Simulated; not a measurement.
Trend from Cr4+ to Sg4+: ionisation energy by Delta-SCF between NIST ground configurations, and size. Method: Dirac Kohn-Sham, PBE, spin-unpolarised, spherical densities, finite nucleus; open shells fill j = l - 1/2 first; Fermi nuclear charge, rms radius of each element as measured or else 0.836 A^(1/3) + 0.57 fm; computed with a radial shooting solver on a logarithmic mesh with Libxc functionals.

species  configuration  IE (eV)  NIST (eV)       kind  outermost  <r> outermost (bohr)
Cr4+          [Ar] 3d2   68.442      69.46  semi-emp.      3d3/2                  1.02
Mo4+          [Kr] 4d2   53.635      54.42  semi-emp.      4d3/2                  1.51
W4+      [Xe] 4f14 5d2   50.631       51.6  semi-emp.      5d3/2                  1.64
Sg4+     [Rn] 5f14 6d2   47.034       47.2  semi-emp.      6d3/2                  1.84

Reference values: NIST Atomic Spectra Database (exp. = measured, semi-emp. = semi-empirical, theory = theoretical value adopted there). Spin polarisation and multiplet splitting are left out, so open shells lie too high by an amount that depends on their filling.

Beside tabulated values, note that spin-unpolarised runs miss the spin-polarisation part of the exchange energy of open shells.

Timing: 8 timed runs behind this took 0.09 to 0.28 s of wall time each (median 0.18 s), on one thread (processor not recorded).
